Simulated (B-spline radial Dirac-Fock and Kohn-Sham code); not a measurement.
## Db⁴⁺ 5d3/2: cross section and angular parameters

System: the Db⁴⁺ ion in the configuration [Rn] 5f14 6d1 (predicted ground configuration); threshold 245.8 eV (orbital energy of the model). Method: Dirac-Hartree-Slater photoionisation with a Latter tail; cross sections with all multipoles, angular parameters from the dipole term and its interference with E2. Computed with a radial B-spline solver.

For linearly polarised light dσ/dΩ = σ/(4π) [1 + β P₂(cos θ) + (δ + γ cos²θ) sin θ cos φ], with θ from the polarisation vector and φ the angle between the beam and the projection of the electron momentum on the plane normal to the polarisation.

```
hν (eV)  σ (kb)       β       γ      δ
    300     184   1.106  -0.986  0.143
    339     121   0.566  -0.302  0.094
    484    88.0  -0.928  -0.033  0.021
    600    90.8  -0.659  -0.148  0.111
    647    90.8  -0.514  -0.104  0.120
    762    87.4  -0.206   0.032  0.113
    782    86.5  -0.160   0.054  0.110
    797    85.8  -0.127   0.070  0.108
    879    81.7   0.039   0.141  0.093
   1000    74.7   0.235   0.208  0.071
   1030    73.0   0.276   0.219  0.065
   1340    56.1   0.598   0.236  0.026
 1486.9    49.4   0.704   0.212  0.015
   2880    17.5   1.176  -0.028  0.005
   2960    16.7   1.189  -0.033  0.007
 2984.4    16.4   1.193  -0.035  0.007
   3750       ?       ?       ?      ?
   3880    9.83   1.304  -0.038  0.024
   4000    9.23   1.315  -0.032  0.026
   5140    5.39   1.389   0.066  0.046
   5340    4.94   1.398   0.090  0.049
 5414.7    4.79   1.401   0.099  0.050
   8890    1.43   1.464   0.615  0.094
```

**Question.** Give the values at 3750 eV.

**Answer.** σ = 10.5 kb, β = 1.292, γ = -0.042, δ = 0.021.
